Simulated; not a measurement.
W III, 72 electrons, occupied as [Xe] 4f14 5d3 6p1 (not the ground configuration).

Calculated with a radial shooting solver on a logarithmic mesh with Libxc functionals: non-relativistic Kohn-Sham, PBE, spin-polarised, spherical densities, point nucleus; open shells are filled with parallel spins first (spin-orbit coupling, left out, can overturn this in heavy ions); relativity is left out, which matters for an element this heavy.

Energy parts (hartree):
| part | energy |
|---|---|
| total | -15290.1298 |
| kinetic | 15286.2034 |
| electron-nucleus | -36358.9488 |
| Hartree | 6088.7352 |
| exchange-correlation | -306.1196 |

Orbitals (lengths in bohr, moments of r in powers of bohr; r(90%) holds 90 % of the orbital's charge):
orbital  occ.  eigenvalue (hartree)  r(90%)      <r^2>      <r>   <1/r>
1s up       1             -2343.538  0.0364  0.0005600  0.02047   73.45
1s down     1             -2343.538  0.0364  0.0005600  0.02047   73.45
2s up       1             -385.8238   0.133   0.008767  0.08649   17.23
2s down     1             -385.8173   0.133   0.008767  0.08649   17.23
2p up       3             -369.8513   0.118   0.006482  0.07316   17.26
2p down     3             -369.8462   0.118   0.006482  0.07316   17.26
3s up       1             -88.65961   0.320    0.05497   0.2197   6.624
3s down     1             -88.65762   0.320    0.05497   0.2197   6.624
3p up       3             -81.25811   0.312    0.05084   0.2097   6.574
3p down     3             -81.25591   0.312    0.05084   0.2097   6.574
3d up       5             -67.46243   0.285    0.03955   0.1839   6.497
3d down     5             -67.45830   0.285    0.03955   0.1839   6.497
4s up       1             -18.34925   0.702     0.2705   0.4899   2.857
4s down     1             -18.34439   0.702     0.2705   0.4899   2.856
4p up       3             -15.25665   0.721     0.2806   0.4970   2.764
4p down     3             -15.25147   0.721     0.2805   0.4970   2.764
4d up       5              -9.62300   0.769     0.3055   0.5138   2.566
4d down     5              -9.61655   0.768     0.3052   0.5136   2.566
4f up       7              -2.28060   0.972     0.4330   0.5897   2.131
4f down     7              -2.26834   0.964     0.4268   0.5864   2.138
5s up       1              -3.14652    1.67      1.529    1.167   1.125
5s down     1              -3.07933    1.66      1.510    1.160   1.134
5p up       3              -2.25127    1.87      1.869    1.286   1.012
5p down     3              -2.17443    1.86      1.844    1.277   1.021
5d up       3              -0.92245    2.68      3.601    1.761  0.7299
5d down     0              -0.82967    2.69      3.586    1.756  0.7347
6p up       1              -0.54074    4.91      13.03    3.412  0.3694

The highest occupied level is 6p up at -14.714 eV. The configuration is held as typed, so some empty levels lie below it. The electron density at the nucleus is 2.901e+05 e/bohr^3. The density falls to 0.001 e/bohr^3 at r = 4.33 bohr. Virial ratio -V/T = 2.00026. Summed over all electrons, <r^2> = 50.18 bohr^2, which gives a Langevin (diamagnetic) susceptibility term of -39.7 x 10^-6 cm^3/mol. Spin moment in Bohr magnetons: 4. The spin density at the nucleus is -2.713 e/bohr^3 (1s -0.043, 2s -0.155, 3s -0.074, 4s 0.204, 5s -2.645).

Cost: the calculation behind this took 0.24 s on one thread (processor not recorded).
